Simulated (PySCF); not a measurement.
PySCF input for Ga2(mu-H)2(F)4 (F4Ga2H2), SMILES [F][GaH][F].[F][GaH][F] (of the two monomers; the molecule is their bridged dimer), neutral, multiplicity 1, TPSSh-D3(BJ)/def2-SVP. 

```python
import numpy as np
from pyscf import gto, scf, dft
from pyscf.geomopt import geometric_solver

mol = gto.M(
    atom='''
    Ga   -0.39229538    1.50733007    0.00000000
    Ga    0.39229538   -1.50733007   -0.00000000
    H     1.85623883   -1.77211409    0.00000000
    F     0.90939816    2.64159372   -0.00000000
    F     0.00000000    0.00000000    1.23224398
    H    -1.85623883    1.77211409   -0.00000000
    F    -0.00000000   -0.00000000   -1.23224398
    F    -0.90939816   -2.64159372    0.00000000
    ''',
    basis='def2-SVP',
    charge=0,
    spin=0,
    max_memory=1600,
    verbose=3,
)
mf = dft.RKS(mol, xc='tpssh').density_fit(auxbasis='def2-universal-jkfit')
mf.disp = 'd3bj'
mf.grids.level = 4
mf.conv_tol = 1e-9
mf.max_cycle = 100
mf.kernel()
grad = mf.nuc_grad_method()
grad.grid_response = mol.nao <= 150
conv, mol_eq = geometric_solver.kernel(grad, convergence_set='GAU_TIGHT', maxsteps=100)
print(mol_eq.tostring(format='xyz'))
mf.reset(mol_eq)
mf.kernel()
```

Program output:

```
[...]
  Ga   0.491886  -1.401069   0.000000    0.013024  0.004974  0.000000
   H   1.982366  -1.770615   0.000000    0.016160  0.017413  0.000000
   F   0.904265   2.453155   0.000000   -0.022969  0.008448  0.000000
   F  -0.000000   0.000000   1.234308   -0.000000  0.000000  0.000496
   H  -1.982366   1.770615   0.000000   -0.016160 -0.017413  0.000000
   F  -0.000000   0.000000  -1.234308   -0.000000  0.000000 -0.000496
   F  -0.904265  -2.453155   0.000000    0.022969 -0.008448  0.000000
converged SCF energy = -4249.64854565453
--------------- DFRKS_Scanner gradients ---------------
         x                y                z
0 Ga     0.0000369260    -0.0003482764    -0.0000000000
1 Ga    -0.0000369260     0.0003482764    -0.0000000000
2 H    -0.0000261141    -0.0001147703    -0.0000000000
3 F    -0.0000065175     0.0000925671    -0.0000000000
4 F    -0.0000000000    -0.0000000000     0.0000781665
5 H     0.0000261141     0.0001147703    -0.0000000000
6 F    -0.0000000000     0.0000000000    -0.0000781665
7 F     0.0000065175    -0.0000925671    -0.0000000000
----------------------------------------------
cycle 13: E = -4249.64854565  dE = -1.09232e-06  norm(grad) = 0.000549973
Step   12 : Displace = 5.721e-04/7.270e-04 (rms/max) Trust = 3.000e-01 (=) Grad = 1.944e-04/3.502e-04 (rms/max) E (change) = -4249.6485456545 (-1.092e-06) Quality = 1.533
Hessian Eigenvalues: 4.08904e-04 2.30000e-02 3.19294e-02 ... 3.21691e-01 3.28760e-01 3.55104e-01

Geometry optimization cycle 14
Cartesian coordinates (Angstrom)
 Atom        New coordinates             dX        dY        dZ
  Ga  -0.514124   1.392603   0.000000   -0.022238 -0.008466  0.000000
  Ga   0.514124  -1.392603   0.000000    0.022238  0.008466  0.000000
   H   2.010095  -1.739189   0.000000    0.027729  0.031426  0.000000
   F   0.864926   2.467060   0.000000   -0.039339  0.013905  0.000000
   F  -0.000000   0.000000   1.234857   -0.000000  0.000000  0.000549
   H  -2.010095   1.739189   0.000000   -0.027729 -0.031426  0.000000
   F  -0.000000   0.000000  -1.234857   -0.000000  0.000000 -0.000549
   F  -0.864926  -2.467060   0.000000    0.039339 -0.013905  0.000000
converged SCF energy = -4249.64854727089
--------------- DFRKS_Scanner gradients ---------------
         x                y                z
0 Ga     0.0000418484    -0.0004502753    -0.0000000000
1 Ga    -0.0000418484     0.0004502753    -0.0000000000
2 H    -0.0000362564    -0.0001383234    -0.0000000000
3 F    -0.0000154049     0.0001131698    -0.0000000000
4 F    -0.0000000000    -0.0000000000     0.0001684013
5 H     0.0000362564     0.0001383234    -0.0000000000
6 F    -0.0000000000    -0.0000000000    -0.0001684013
7 F     0.0000154049    -0.0001131698    -0.0000000000
----------------------------------------------
cycle 14: E = -4249.64854727  dE = -1.61637e-06  norm(grad) = 0.000729864
Step   13 : Displace = 4.249e-04/5.492e-04 (rms/max) Trust = 3.000e-01 (=) Grad = 2.580e-04/4.522e-04 (rms/max) E (change) = -4249.6485472709 (-1.616e-06) Quality = 1.349
Hessian Eigenvalues: 3.90821e-04 2.30000e-02 3.15135e-02 ... 3.06223e-01 3.28760e-01 3.35000e-01

Geometry optimization cycle 15
Cartesian coordinates (Angstrom)
 Atom        New coordinates             dX        dY        dZ
  Ga  -0.527856   1.387588   0.000000   -0.013733 -0.005016  0.000000
  Ga   0.527856  -1.387588   0.000000    0.013733  0.005016  0.000000
   H   2.027476  -1.717932   0.000000    0.017381  0.021257  0.000000
   F   0.840639   2.475347   0.000000   -0.024287  0.008287  0.000000
   F  -0.000000   0.000000   1.234862   -0.000000  0.000000  0.000004
   H  -2.027476   1.717932   0.000000   -0.017381 -0.021257  0.000000
   F  -0.000000   0.000000  -1.234862   -0.000000  0.000000 -0.000004
   F  -0.840639  -2.475347   0.000000    0.024287 -0.008287  0.000000
converged SCF energy = -4249.6485489496
--------------- DFRKS_Scanner gradients ---------------
         x                y                z
0 Ga     0.0000361425    -0.0003498577    -0.0000000000
1 Ga    -0.0000361425     0.0003498577    -0.0000000000
2 H    -0.0000310582    -0.0001039691     0.0000000000
3 F    -0.0000198027     0.0000852058    -0.0000000000
4 F    -0.0000000000    -0.0000000000     0.0001730484
5 H     0.0000310582     0.0001039691     0.0000000000
6 F    -0.0000000000     0.0000000000    -0.0001730484
7 F     0.0000198027    -0.0000852058     0.0000000000
----------------------------------------------
cycle 15: E = -4249.64854895  dE = -1.67871e-06  norm(grad) = 0.000588352
Step   14 : Displace = 5.964e-04/9.771e-04 (rms/max) Trust = 3.000e-01 (=) Grad = 2.080e-04/3.517e-04 (rms/max) E (change) = -4249.6485489496 (-1.679e-06) Quality = 1.519
Hessian Eigenvalues: 5.46559e-04 2.30000e-02 2.66442e-02 ... 2.03123e-01 3.28760e-01 3.31625e-01

Geometry optimization cycle 16
Cartesian coordinates (Angstrom)
 Atom        New coordinates             dX        dY        dZ
  Ga  -0.533901   1.386094   0.000000   -0.006044 -0.001494  0.000000
  Ga   0.533901  -1.386094   0.000000    0.006044  0.001494  0.000000
   H   2.035753  -1.705995   0.000000    0.008277  0.011937  0.000000
   F   0.830483   2.478734   0.000000   -0.010155  0.003387  0.000000
   F  -0.000000   0.000000   1.234202   -0.000000 -0.000000 -0.000660
   H  -2.035753   1.705995   0.000000   -0.008277 -0.011937  0.000000
   F  -0.000000   0.000000  -1.234202   -0.000000 -0.000000  0.000660
   F  -0.830483  -2.478734   0.000000    0.010155 -0.003387  0.000000
converged SCF energy = -4249.64855063532
--------------- DFRKS_Scanner gradients ---------------
         x                y                z
0 Ga     0.0000113270    -0.0000183742    -0.0000000000
1 Ga    -0.0000113270     0.0000183742    -0.0000000000
2 H    -0.0000087406    -0.0000039621    -0.0000000000
3 F    -0.0000121579     0.0000012859    -0.0000000000
4 F    -0.0000000000     0.0000000000     0.0000576105
5 H     0.0000087406     0.0000039621     0.0000000000
6 F    -0.0000000000     0.0000000000    -0.0000576105
7 F     0.0000121579    -0.0000012859    -0.0000000000
----------------------------------------------
cycle 16: E = -4249.64855064  dE = -1.68572e-06  norm(grad) = 8.97379e-05
Step   15 : Displace = 1.575e-03/2.410e-03 (rms/max) Trust = 3.000e-01 (=) Grad = 3.173e-05/5.761e-05 (rms/max) E (change) = -4249.6485506353 (-1.686e-06) Quality = 1.088
Hessian Eigenvalues: 5.65950e-04 2.30000e-02 2.68710e-02 ... 1.97055e-01 3.28760e-01 3.32052e-01

Geometry optimization cycle 17
Cartesian coordinates (Angstrom)
 Atom        New coordinates             dX        dY        dZ
  Ga  -0.532556   1.386770   0.000000    0.001344  0.000676 -0.000000
  Ga   0.532556  -1.386770   0.000000   -0.001344 -0.000676 -0.000000
   H   2.034131  -1.708018   0.000000   -0.001622 -0.002022 -0.000000
   F   0.833078   2.477854   0.000000    0.002595 -0.000880 -0.000000
   F  -0.000000   0.000000   1.233984   -0.000000 -0.000000 -0.000218
   H  -2.034131   1.708018   0.000000    0.001622  0.002022 -0.000000
   F  -0.000000   0.000000  -1.233984   -0.000000 -0.000000  0.000218
   F  -0.833078  -2.477854   0.000000   -0.002595  0.000880 -0.000000
converged SCF energy = -4249.64855067598
--------------- DFRKS_Scanner gradients ---------------
         x                y                z
0 Ga     0.0000008010     0.0000098238    -0.0000000000
1 Ga    -0.0000008010    -0.0000098238    -0.0000000000
2 H    -0.0000025663     0.0000021100     0.0000000000
3 F    -0.0000036869    -0.0000039436     0.0000000000
4 F     0.0000000000    -0.0000000000     0.0000127363
5 H     0.0000025663    -0.0000021100     0.0000000000
6 F     0.0000000000     0.0000000000    -0.0000127363
7 F     0.0000036869     0.0000039436     0.0000000000
----------------------------------------------
cycle 17: E = -4249.64855068  dE = -4.06571e-08  norm(grad) = 2.44763e-05
Step   16 : Displace = 1.508e-04/2.176e-04 (rms/max) Trust = 3.000e-01 (=) Grad = 8.654e-06/1.274e-05 (rms/max) E (change) = -4249.6485506760 (-4.066e-08) Quality = 1.063
Hessian Eigenvalues: 6.03203e-04 2.30000e-02 2.74414e-02 ... 1.93163e-01 3.28760e-01 3.29848e-01

Geometry optimization cycle 18
Cartesian coordinates (Angstrom)
 Atom        New coordinates             dX        dY        dZ
  Ga  -0.532855   1.386670   0.000000   -0.000299 -0.000100 -0.000000
  Ga   0.532855  -1.386670   0.000000    0.000299  0.000100  0.000000
   H   2.034490  -1.707671   0.000000    0.000359  0.000347 -0.000000
   F   0.832560   2.478043   0.000000   -0.000517  0.000189 -0.000000
   F  -0.000000   0.000000   1.233940   -0.000000  0.000000 -0.000044
   H  -2.034490   1.707671   0.000000   -0.000359 -0.000347 -0.000000
   F  -0.000000   0.000000  -1.233940   -0.000000  0.000000  0.000044
   F  -0.832560  -2.478043   0.000000    0.000517 -0.000189  0.000000
converged SCF energy = -4249.64855067741
--------------- DFRKS_Scanner gradients ---------------
         x                y                z
0 Ga    -0.0000023334     0.0000015847     0.0000000000
1 Ga     0.0000023334    -0.0000015847     0.0000000000
2 H    -0.0000011974     0.0000005196    -0.0000000000
3 F     0.0000004239    -0.0000003447     0.0000000000
4 F     0.0000000000     0.0000000000     0.0000011725
5 H     0.0000011974    -0.0000005196     0.0000000000
6 F     0.0000000000     0.0000000000    -0.0000011725
7 F    -0.0000004239     0.0000003447    -0.0000000000
----------------------------------------------
cycle 18: E = -4249.64855068  dE = -1.42609e-09  norm(grad) = 4.76083e-06
Step   17 : Displace = 4.274e-05/6.287e-05 (rms/max) Trust = 3.000e-01 (=) Grad = 1.683e-06/2.821e-06 (rms/max) E (change) = -4249.6485506774 (-1.426e-09) Quality = 0.926
Hessian Eigenvalues: 6.31002e-04 2.30000e-02 2.79575e-02 ... 1.91365e-01 3.28760e-01 3.31570e-01

Geometry optimization cycle 19
Cartesian coordinates (Angstrom)
 Atom        New coordinates             dX        dY        dZ
  Ga  -0.532816   1.386685   0.000000    0.000040  0.000015  0.000000
  Ga   0.532816  -1.386685   0.000000   -0.000040 -0.000015  0.000000
   H   2.034445  -1.707731   0.000000   -0.000045 -0.000061  0.000000
   F   0.832617   2.478037   0.000000    0.000056 -0.000006 -0.000000
   F  -0.000000   0.000000   1.233936   -0.000000 -0.000000 -0.000004
   H  -2.034445   1.707731   0.000000    0.000045  0.000061 -0.000000
   F  -0.000000   0.000000  -1.233936   -0.000000 -0.000000  0.000004
   F  -0.832617  -2.478037   0.000000   -0.000056  0.000006  0.000000
converged SCF energy = -4249.64855067774
--------------- DFRKS_Scanner gradients ---------------
         x                y                z
0 Ga     0.0000011809     0.0000013842     0.0000000000
1 Ga    -0.0000011809    -0.0000013842     0.0000000000
2 H     0.0000005397     0.0000000694    -0.0000000000
3 F    -0.0000007068    -0.0000005853     0.0000000000
4 F     0.0000000000    -0.0000000000     0.0000005634
5 H    -0.0000005397    -0.0000000694    -0.0000000000
6 F     0.0000000000    -0.0000000000    -0.0000005634
7 F     0.0000007068     0.0000005853    -0.0000000000
----------------------------------------------
cycle 19: E = -4249.64855068  dE = -3.32875e-10  norm(grad) = 3.08744e-06
Step   18 : Displace = 9.880e-06/1.628e-05 (rms/max) Trust = 3.000e-01 (=) Grad = 1.092e-06/1.819e-06 (rms/max) E (change) = -4249.6485506777 (-3.329e-10) Quality = 6.924
Hessian Eigenvalues: 6.31002e-04 2.30000e-02 2.79575e-02 ... 1.91365e-01 3.28760e-01 3.31570e-01
Converged! =D

8
XYZ from PySCF
Ga         -0.53281552        1.38668452        0.00000000
Ga          0.53281552       -1.38668452        0.00000000
H           2.03444542       -1.70773119        0.00000000
F           0.83261672        2.47803705        0.00000000
F          -0.00000000        0.00000000        1.23393579
H          -2.03444542        1.70773119        0.00000000
F          -0.00000000        0.00000000       -1.23393579
F          -0.83261672       -2.47803705        0.00000000
converged SCF energy = -4249.64855067773
```

The calculation finished and met its thresholds.
